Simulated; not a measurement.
Reactions of CH6BBrSi, SMILES `BC([SiH3])Br`.

Calculated with an electronic-structure code (gas phase, PBE0-D4/def2-TZVP geometries, no zero-point term in ΔE). CBS: MP2 limit from def2 TZ/QZ plus the TZ coupled-cluster correction, frozen cores. This one scheme is used for every species, atoms too. DFT in def2-TZVPP. No spin–orbit coupling; open shells (•) take unrestricted orbitals. Spin–orbit coupling would lower the free atoms: a little for B, C, Si; clearly for Br. Bonds to Br are less sure, by a few kJ/mol each and by 10 to 20 or more in all where they break to atoms, as the def2 sets lack core-valence functions. Scalar relativity is left out up to krypton. Each species was taken in one conformer, which may not be the lowest. Close contacts that the SMILES don't draw, and that count in the energies: Br···B 2.32 Å in `BCBr`; Br···B 2.28 Å in `BC(F)Br`.

| reaction | ωB97M-V (kJ/mol) | PBE-D4 (kJ/mol) | CCSD(T)/CBS(def2) (kJ/mol) |
| --- | --- | --- | --- |
| `BC([SiH3])Br` + `[OH][Al]([F])[F]` → `[F][Al]([F])[O][SiH3]` + `BCBr` | -111 | -102 | -113 |
| `BC([SiH3])Br` + H₂O → `BC(O)[SiH3]` + HBr | 47 | 40 | 60 |
| `BC([SiH3])Br` → `BCBr` + `[SiH2]` | 226 | 228 | 230 |
| `BC([SiH3])Br` + H₂O → `OC([SiH3])Br` + BH₃ | 110 | 109 | 116 |
| `BC([SiH3])Br` + `N[SiH](N)N` → `N[SiH](N)N[SiH3]` + `BCBr` | -62 | -60 | -62 |
| `BC([SiH3])Br` + `CO[Si](O)(F)F` → `B[Si](O)(F)OC` + `FC([SiH3])Br` | 303 | 279 | 310 |
| `BC([SiH3])Br` + `C#CS` → `C#CS[SiH3]` + `BCBr` | -64 | -72 | -66 |
| `BC([SiH3])Br` + `C=C[SiH2]N` → `C=C[SiH2]N[SiH3]` + `BCBr` | -61 | -59 | -64 |
| `BC([SiH3])Br` + H–F → `BC(F)Br` + SiH₄ | 70 | 55 | 85 |
| `BC([SiH3])Br` → B• + Br• + C• + 6 H• + Si• | 3220 | 3234 | 3213 |

Largest T1 diagnostic: 0.014, for `[SiH2]`.

Wall-clock times of runs on species here (2 to 14 atoms): PBE-D4/def2-TZVPP single point (22 runs), 0.2 to 6 s each on 2 to 4 threads; B97M-V/def2-TZVPP single point (18 runs), 0.45 to 21 s each on 2 to 4 threads; PBE0-D4/def2-TZVP relaxation (22 runs), 0.76 to 75 s each on 2 to 4 threads; CCSD(T)/def2-TZVPP single point (22 runs), 0.25 s to 17 min each on 2 to 4 threads, plus one NVIDIA H100 GPU for one of the runs. They ran on various AMD EPYC and Arm Neoverse processors (where recorded). Some hosts and some GPUs were shared, and the program was a development build.
